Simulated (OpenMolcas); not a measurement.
A run on At IV.

```
Program             : OpenMolcas 26.06
Method              : SS-RASPT2, IPEA 0.15 Eh, no level shift (closed shells correlated: 4f 5s 5p 5d)
Basis               : ANO-RCC-VTZP [8s7p5d3f2g]
Scalar Hamiltonian  : X2C, point nucleus
Active space        : 4 electrons in 9 orbitals (RAS2 6s 6p; RAS3 6d, at most 2 electrons)
State averaging     : 2S+1 = 3 even, 3 roots; 2S+1 = 1 even, 6 roots; 2S+1 = 5 odd, 1 root; 2S+1 = 3 odd, 8 roots; 2S+1 = 1 odd, 8 roots
Spin-orbit coupling : state interaction with AMFI integrals over the reference wave functions, term energies averaged over their components
```

First CASPT2 step and the start of its output:

```
&CASPT2
Multistate=3 1 2 3
Frozen=14 9
IPEA=0.15
MaxIter=60
WThr=0.0 0.3 0.05
PrWF=0.5
NoMix
```

```
--- CASPT2 ---
Orbital specifications:
      -----------------------

      Symmetry species                           1   2
                                                ag  au
      Frozen orbitals                           14   9
      Inactive orbitals                          6  10
      Active orbitals                            6   3
      Secondary orbitals                        25  20
      Deleted orbitals                           0   0
      Number of basis functions                 51  42
Type of calculation                        MS-CASPT2
      Fock operator                              state-specific
      IPEA shift                                 0.15
      Real shift                                 0.00
      Imaginary shift                            0.00
      The input orbitals will be transformed to quasi-canonical
Reference energy:      -22871.1135146026
      E2 (Non-variational):      -0.7108771470
      E2 (Variational):          -0.7108771420
      Total energy:          -22871.8243917446
      Residual norm:              0.0000007382
      Reference weight:           0.92028
      Contributions to the CASPT2 correlation energy
      Active & Virtual Only:         -0.0150386098
      One Inactive Excited:          -0.1602218691
      Two Inactive Excited:          -0.5356166681
Reference energy:      -22871.1135146026
      E2 (Non-variational):      -0.7108768935
      E2 (Variational):          -0.7108768885
      Total energy:          -22871.8243914911
      Residual norm:              0.0000007382
      Reference weight:           0.92028
      Contributions to the CASPT2 correlation energy
      Active & Virtual Only:         -0.0150383639
      One Inactive Excited:          -0.1602218617
...
```

Over all roots the printed reference weights run from 0.54 to 0.93, and roots that are degenerate in the reference spread by up to 160 cm-1.

**Question.** Did the run give usable levels, and if not, why?

**Answer.** No. The equations converged, but the reference weight falls to 0.54 for at least one root against 0.93 for the best. A drop of that size marks an intruder state, so the energies of such roots and the levels built on them can't be trusted.

The OpenMolcas run behind this needed 38 s of wall time on one thread of Arm Neoverse V1. Command: `OMP_NUM_THREADS=1 MOLCAS_MEM=2252 MOLCAS_PROJECT=a pymolcas a.inp > a.log`. The host was shared, so the time is rough.
